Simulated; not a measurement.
A set of 12 reactions (group exchange), with CCSD(T)/CBS values in kJ/mol:

| reaction | ΔE |
| --- | --- |
| `C=C[SiH](Cl)S[SiH2]Cl` + `FCCCl` → `Cl[SiH2]S[SiH](Cl)Cl` + `C=CCCF` | -113.6 |
| `C[Si]C` + `N[SiH](N)S` → `C[Si](N)(N)S` + `C[SiH]` | -2.5 |
| `C=N[SiH](C)Cl` + `N=[C](S)[SnH3]` → `C[SiH](Cl)[SnH3]` + `C=NC(=N)S` | 32.8 |
| `[SiH3][AlH][CH2]CCl` + `C=N[SiH2]F` → `C=N[SiH](F)CCl` + `[CH3][AlH][SiH3]` | -38.2 |
| `FCOC(F)(F)F` + `C=C` → `C=CCOC(F)(F)F` + H–F | -43.0 |
| `N[SiH2]C=O` + `O[AsH2]` → `N[SiH]([AsH2])C=O` + H₂O | -73.8 |
| `[OH][Zn][CH2]Cl` + CH₄ → `[CH3][Zn][CH2]Cl` + H₂O | 63.2 |
| `C#CCCCCCCC` + CH₄ → `C#CCCCC` + `CCCC` | 6.0 |
| `[CH3][SnH2][N]=C=O` + `[AlH3]` → `[CH3][SnH2][AlH2]` + `N=C=O` | 15.1 |
| `F[SiH](Cl)[NH][GeH3]` + `[SiH3][SiH3]` → `F[SiH](Cl)[SiH2][SiH3]` + `[NH2][GeH3]` | 90.8 |
| `C[B](F)[SnH3]` + SiH₄ → `C[B]([SiH3])[SnH3]` + H–F | 152.7 |
| `CS[CH](O)[InH2]` + `C=C(F)S` → `C=[C](F)[InH2]` + `CSC(O)S` | -4.5 |

Computed with an electronic-structure code on PBE0-D4/def2-TZVP structures; ΔE is electronic, products minus reactants. CCSD(T)/CBS adds triple-zeta CCSD(T) − MP2 to the extrapolated MP2 energy (def2 sets, frozen cores). This one scheme is used for every species. DFT in def2-TZVPP. B3LYP here is the variant with VWN-RPA as its local correlation; programs differ in this. Elements past krypton have def2 core potentials. For As, Ge, In, Sn outer-core shells are correlated without core-valence functions, which leaves a few kJ/mol of doubt a bond. Scalar relativity is left out up to krypton. One conformer a species, not always the lowest. Close contacts that the SMILES don't draw, and that count in the energies: In···S 2.82 Å in `CS[CH](O)[InH2]`.

(1) Give the mean, mean absolute and largest difference (level minus CCSD(T)/CBS, kJ/mol) for: r2SCAN-D4, PBE0-D4, B3LYP-D4, ωB97M-V, B2PLYP, r2SCAN, PBE0, HF/def2-TZVPP, MP2/def2-TZVPP, CCSD/def2-TZVPP, CCSD(T)/def2-TZVPP, SCS-MP2/def2-QZVPP, HF/CBS(def2), MP2/CBS(def2). (Estimate.)

The largest T1 diagnostic in the set is 0.018, for `N=C=O` (customary mark 0.02).

CCSD(T)/CBS is a level of theory with its own doubt, and the functionals carry their triple-zeta basis error, so these figures describe this set and don't rank the functionals.

Results:

(1) The calculation gave: 
```json
{"level": "r2SCAN-D4", "mean": "0.7", "mean absolute": "6.0", "largest": "13.5"}
{"level": "PBE0-D4", "mean": "-4.1", "mean absolute": "5.7", "largest": "-18.1"}
{"level": "B3LYP-D4", "mean": "1.9", "mean absolute": "4.6", "largest": "12.8"}
{"level": "ωB97M-V", "mean": "2.2", "mean absolute": "4.8", "largest": "16.0"}
{"level": "B2PLYP", "mean": "3.9", "mean absolute": "5.9", "largest": "19.2"}
{"level": "r2SCAN", "mean": "1.0", "mean absolute": "7.0", "largest": "15.5"}
{"level": "PBE0", "mean": "-3.1", "mean absolute": "7.2", "largest": "-18.6"}
{"level": "HF/def2-TZVPP", "mean": "8.9", "mean absolute": "15.5", "largest": "35.8"}
{"level": "MP2/def2-TZVPP", "mean": "1.6", "mean absolute": "2.8", "largest": "8.1"}
{"level": "CCSD/def2-TZVPP", "mean": "2.0", "mean absolute": "4.0", "largest": "9.2"}
{"level": "CCSD(T)/def2-TZVPP", "mean": "1.6", "mean absolute": "2.8", "largest": "6.3"}
{"level": "SCS-MP2/def2-QZVPP", "mean": "4.0", "mean absolute": "5.1", "largest": "11.2"}
{"level": "HF/CBS(def2)", "mean": "9.9", "mean absolute": "16.5", "largest": "36.1"}
{"level": "MP2/CBS(def2)", "mean": "0.0", "mean absolute": "3.2", "largest": "-9.8"}
```

Wall times of runs on species here (2 to 25 atoms): PBE0-D4/def2-TZVPP single point (45 runs), 0.15 to 13 s each on 2 to 4 threads, plus one NVIDIA H100 GPU for 6 of the runs; r2SCAN-D4/def2-TZVPP single point (45 runs), 0.45 to 9.5 s each on 2 to 4 threads, plus one NVIDIA H100 GPU for 6 of the runs; B97M-V/def2-TZVPP single point (30 runs), 0.45 to 15 s each on 2 to 4 threads, plus one NVIDIA H100 GPU for 2 of the runs; wB97M-V/def2-TZVPP single point (45 runs), 0.55 to 19 s each on 2 to 4 threads, plus one NVIDIA H100 GPU for 6 of the runs; PBE0-D4/def2-TZVP relaxation (45 runs), 0.76 s to 4.5 min each on 2 to 4 threads, plus one NVIDIA H100 GPU for 7 of the runs; PBE0-D4/def2-TZVP vibrational analysis (29 runs), 0.8 s to 4.3 min each on 2 to 4 threads, plus one NVIDIA H100 GPU for 2 of the runs. They ran on various AMD EPYC, Arm Neoverse and Intel Xeon processors (where recorded). Some hosts and some GPUs were shared with other jobs. The program was a development build.
